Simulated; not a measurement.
`B[NH][AlH][SiH](F)Cl` + HCl → `F[SiH](Cl)Cl` + `B[NH][AlH2]` at 500 K and 1 bar (cleavage of the Si–Al bond).

Gas-phase electronic energies from the program, PBE0-D4/def2-TZVP geometries. CCSD(T)/CBS is the MP2 limit (def2-TZVPP, def2-QZVPP) plus CCSD(T) − MP2 in def2-TZVPP, frozen cores. This one scheme is used for every species. Each species was taken in one conformer, which may not be the lowest.

```tsv
species	CCSD(T)/CBS energy (Eh)	H − E (kJ/mol)	S (J/(mol·K))
`B[NH][AlH][SiH](F)Cl`	-1173.34304	214.1	488.0
HCl	-460.38127	32.5	201.9
`F[SiH](Cl)Cl`	-1309.19911	71.9	352.5
`B[NH][AlH2]`	-324.56557	170.1	337.5
```

H − E and S are ideal-gas, rigid-rotor, harmonic terms from PBE0-D4/def2-TZVP, for one conformer and one mirror image of each species. 1 Eh = 2625.50 kJ/mol, R = 8.31446 J/(mol·K).

Question: By hand: ΔE, ΔH, ΔS and ΔG.

Answer: ΔE = (-1309.19911) + (-324.56557) − (-1173.34304) − (-460.38127) = -0.04037 Eh = -106.0 kJ/mol. Δ(H − E) = 71.9 + 170.1 − 214.1 − 32.5 = -4.6, so ΔH = -110.6 kJ/mol. ΔS = 352.5 + 337.5 − 488.0 − 201.9 = 0.1 J/(mol·K). ΔG = -110.6 − 500 × (0.1)/1000 = -110.6 kJ/mol.

Question: By hand: the equilibrium constant, and the temperature at which ΔG would vanish if ΔH and ΔS stayed fixed.

Answer: log₁₀ K = −ΔG/(RT ln 10) = 11.6. ΔH and −TΔS have one sign here, so there is no such temperature. One of them is within its doubt of zero, so this could turn.

The number of gas molecules stays the same, so ΔS is small and ΔH decides. A doubt of 5 kJ/mol in ΔE shifts log₁₀ K by 0.5 here. Other conformers and mirror images would add mixing entropy, several J/(mol·K) or more a flexible species. Modes under 60 cm⁻¹, often nearly free rotors, make the harmonic entropy too high. These are equilibria of isolated gas molecules and say nothing of rates. Largest T1 diagnostic: 0.012 (customary marks: 0.02 for closed shells, 0.045 for open ones).

Wall-clock times of runs on species here (2 to 11 atoms): CCSD(T)/def2-QZVPP single point, 0.95 s on 2 threads; MP2/def2-QZVPP single point (3 runs), 8 to 51 s each on 2 to 4 threads; PBE0-D4/def2-TZVP relaxation (4 runs), 0.65 to 75 s each on 2 to 4 threads; PBE0-D4/def2-TZVP vibrational analysis (4 runs), 1.5 s to 4.1 min each on 2 to 4 threads. They ran on Arm Neoverse V1 or Arm Neoverse V2 (where recorded). Some hosts were shared with other jobs. The program was a development build.
